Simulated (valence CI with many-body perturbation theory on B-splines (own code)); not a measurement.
**Mc102+: key properties**

Method: relativistic CI+MBPT: three valence electrons over a frozen Dirac-Fock core [Ne], a basis of 11 s, 11 p, 10 d, 8 f, 5 g, 2 h functions for each j, with the one-electron correlation potential Σ1 (screened to all orders), the two-electron term Σ2, the three-electron term Σ3, Breit, model QED; selected single and double excitations, second order for the rest, scaled by the run's own slope (own B-spline code, finite nucleus).

The last digits are not significant, and no measured levels were compared; by estimate large intervals hold to a few tenths of a per cent, small ones and those within an open d or f shell to about a per cent. The start configuration was taken from a lighter ion of the sequence.

Levels are named by their leading jj configuration (3d3/2^4 stands for four electrons in 3d with j = 3/2), which in mixed levels can hold well under half, so a name can repeat and another be missing.

Rates and lifetimes use the calculated energies. Strong lines usually hold to 10 to 20 %, long lifetimes can be off by a factor of two.

Problem. What is the ground level?

Solution. (3s^2 3p1/2) J=1/2, composition 100 % 3s²3p ²P°, g = 0.608.

Problem. Name the longest-lived excited levels whose lifetime is computed, and their main decay.

Solution. (3s 3p1/2 3p3/2) J=5/2 at 3836 eV lives 13.2 ps, mostly by E2 to (3s 3p1/2^2) J=1/2; (3s 3p1/2^2) J=1/2 at 330 eV lives 10.4 ps, mostly by E1 to (3s^2 3p1/2) J=1/2; (3s 3p1/2 3d3/2) J=5/2 at 4204 eV lives 7.30 ps, mostly by E2 to (3s^2 3p1/2) J=1/2.

Problem. What is the ionisation energy?

Solution. 21144 eV.

Problem. Among levels below 13136 eV, which E1 lines absorb most strongly from the ground level?

Solution. to (3s^2 3d3/2) J=3/2 at 0.3134 nm, f = 1.15; to (3s 3p1/2 3p3/2) J=1/2 at 0.3188 nm, f = 0.420; to (3s 3p1/2 4p1/2) J=3/2 at 0.1207 nm, f = 0.189.

Problem. Where does the other parity begin?

Solution. At (3s 3p1/2^2) J=1/2, 330 eV.

Run time: the run behind this needed 44 s (wall time) on one thread of AMD EPYC 9R45 (Zen 5). The host was shared with other jobs.
